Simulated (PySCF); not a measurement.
A species of formula C9H16O has this rotational fingerprint, computed with PySCF, PBE0-D3(BJ)/def2-SVP geometry optimisation, gas phase:

```
Rotational constants : A = 1989, B = 972.3, C = 766.9 MHz
Dipole components    : |μa| = 0.27 D, |μb| = 0.51 D, |μc| = 0.83 D
Inertial defect      : -114.93 u·Å²
κ                    : -0.66
```

**Question.** Which candidate fits, each taken in the one conformer that was computed?
A. `[CH3:1][CH2:2][CH2:3][C@:4]12[CH2:5][CH2:6][C@H:7]([CH2:8][CH2:9]1)[O:10]2` with C1–C2–C3–C4 180°, C2–C3–C4–C5 65°
B. `[CH3:1][O:2][C@@H:3]1[CH2:4][CH2:5][C@H:6]2[CH2:7][CH2:8][C@@H:9]1[CH2:10]2` with C1–O2–C3–C4 -170°
C. `[CH3:1][CH2:2][C:3](=[O:4])[C@@H:5]1[CH2:6][CH2:7][C@@H:8]([CH3:9])[CH2:10]1` with C1–C2–C3–O4 -11°, C2–C3–C5–C6 -75°, C3–C5–C6–C7 -134°, C5–C6–C7–C8 34°, C6–C7–C8–C9 -168°, C7–C8–C10–C5 35°
D. `[CH3:1][O:2][C@:3]12[CH2:4][CH2:5][CH2:6][C@H:7]1[CH2:8][CH2:9][CH2:10]2` with C1–O2–C3–C4 -58°, O2–C3–C4–C5 -143°, C3–C4–C5–C6 41°, C4–C5–C6–C7 -40°, C5–C6–C7–C8 -94°
E. `[CH3:1][CH2:2][O:3][C@H:4]1[CH2:5][CH2:6][CH2:7][C:8]12[CH2:9][CH2:10]2` with C1–C2–O3–C4 177°, C2–O3–C4–C5 81°, O3–C4–C5–C6 81°, C4–C5–C6–C7 44°, C5–C6–C7–C8 -34°, C6–C7–C8–C9 -131°

**Answer.** E. It is CCO[C@H]1CCCC12CC2, an asymmetric top, point group C1. The candidates at the same level (rigid rotor, commonest isotopes):

```
                      SMILES  A (MHz)  B (MHz)  C (MHz)  μa (D)  μb (D)  μc (D)  Δ (u·Å²)  point group                        rotor
       CO[C@]12CCC[C@H]1CCC2     1720     1409     1002    0.08    0.39    0.98   -147.91           C1               asymmetric top
 CCC(=O)[C@@H]1CC[C@@H](C)C1     3094    696.9    630.2    0.11    2.25    1.02    -86.64           C1  near-prolate asymmetric top
CO[C@@H]1CC[C@H]2CC[C@@H]1C2     2318     1133     1012    0.02    0.97    0.36   -164.74           C1               asymmetric top
          CCO[C@H]1CCCC12CC2     1989    972.3    766.9    0.27    0.51    0.83   -114.93           C1               asymmetric top
     CCC[C@]12CC[C@H](CC1)O2     2944    820.9    773.4    0.09    0.00    1.42   -133.92           Cs  near-prolate asymmetric top
```

`CO[C@@H]1CC[C@H]2CC[C@@H]1C2` has C 32 % too high; `CCC(=O)[C@@H]1CC[C@@H](C)C1` has A 56 % too high; `CCC[C@]12CC[C@H](CC1)O2` has A 48 % too high; `CO[C@]12CCC[C@H]1CCC2` has B 45 % too high. No structure here is proved a minimum.

Time and hardware: 5 timed runs behind this (PBE0-D3(BJ)/def2-SVP geometry optimisation; inputs of 26 atoms) needed 2.1 to 7.5 min of wall time each (median 2.3 min), on one thread of AMD EPYC or Intel Xeon 6975P-C (where recorded). Some hosts were shared, so the times are rough.
